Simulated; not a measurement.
Reactions of `FBN([SiH3])[SiH3]`.

Gas-phase electronic energies from the program, PBE0-D4/def2-TZVP geometries. CBS: MP2 limit from def2 TZ/QZ plus the TZ coupled-cluster correction, frozen cores. This one scheme is used for every species. DFT in def2-TZVPP. Elements past krypton have def2 core potentials. For Mg, Sn outer-core shells are correlated without core-valence functions, which leaves a few kJ/mol of doubt a bond. One conformer a species, not always the lowest.

```csv
reaction,r2SCAN-D4 (kcal/mol)
`FBN([SiH3])[SiH3]` + `O=C([SiH3])S` → `O=C([SiH3])S[SiH3]` + `FBN[SiH3]`,-4.4
`FBN([SiH3])[SiH3]` + H₂ → `BF` + `[SiH3]N[SiH3]`,27.4
`FBN([SiH3])[SiH3]` + CH₃OH → `COBF` + `[SiH3]N[SiH3]`,-7.5
`FBN([SiH3])[SiH3]` + `O[SiH2]S` → `[SiH3]O[SiH2]S` + `FBN[SiH3]`,-13.7
`FBN([SiH3])[SiH3]` + `[OH][Mg][N]([SiH3])[SiH3]` → `[SiH3][O][Mg][N]([SiH3])[SiH3]` + `FBN[SiH3]`,-18.3
`FBN([SiH3])[SiH3]` + `COB(O)F` → `COB(F)O[SiH3]` + `FBN[SiH3]`,-10.7
`FBN([SiH3])[SiH3]` + `N[CH2][SnH3]` → `FBN[CH2][SnH3]` + `[SiH3]N[SiH3]`,-5.1
`FBN([SiH3])[SiH3]` + `C[CH2][AlH2]` → `FBC[CH2][AlH2]` + `[SiH3]N[SiH3]`,27.6
`FBN([SiH3])[SiH3]` + `C[O][Al]([OH])[OH]` → `C[O][Al]([OH])[O][SiH3]` + `FBN[SiH3]`,-15.3
`FBN([SiH3])[SiH3]` + `OBO` → `OBOBF` + `[SiH3]N[SiH3]`,0.2
```

Give the CCSD(T)/CBS values in the same order. (Estimate.)

Computed: -3.7, 25.9, -6.7, -13.5, -18.7, -10.2, -4.3, 28.5, -14.6, 0.4 kcal/mol.

Largest T1 diagnostic: 0.017, for `O=C([SiH3])S`.

Wall times of runs on species here (2 to 15 atoms): PBE0-D4/def2-TZVPP single point (23 runs), 0.05 to 6.5 s each on 2 to 4 threads, plus one NVIDIA H100 GPU for 2 of the runs; PBE0-D4/def2-TZVP vibrational analysis (20 runs), 0.15 s to 3.5 min each on 2 to 4 threads, plus one NVIDIA H100 GPU for 2 of the runs. They ran on various AMD EPYC, Arm Neoverse and Intel Xeon processors (where recorded). Some hosts and some GPUs were shared, and the program was a development build.
